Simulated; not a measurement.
The numbers below are computed, except where a source is named.
Removal energies from the rutherfordium ion Rf7+, [Rn] 5f11, by Delta-SCF beside the eigenvalue of the level emptied. Code: a radial shooting solver on a logarithmic mesh with Libxc functionals. Model: scalar-relativistic Kohn-Sham, LDA (Slater exchange, Perdew-Wang correlation), spin-polarised, spherical densities, finite nucleus; Fermi nuclear charge, rms radius of each element as measured or else 0.836 A^(1/3) + 0.57 fm. Open shells are filled with parallel spins first.

[
 {"removed from": "5f", "final configuration": "[Rn] 5f10", "Delta-SCF (eV)": "127.03", "-eigenvalue (eV)": "116.18"},
 {"removed from": "6p", "final configuration": "[Hg] 5f11 6p5", "Delta-SCF (eV)": "130.35", "-eigenvalue (eV)": "122.41"},
 {"removed from": "6s", "final configuration": "[Xe] 4f14 5d10 5f11 6s1 6p6", "Delta-SCF (eV)": "181.04", "-eigenvalue (eV)": "171.88"},
 {"removed from": "5d", "final configuration": "[Xe] 4f14 5d9 5f11 6s2 6p6", "Delta-SCF (eV)": "283.87", "-eigenvalue (eV)": "271.84"}
]

Timing: 5 timed runs behind this took 0.41 s of wall time each, on one thread (processor not recorded).
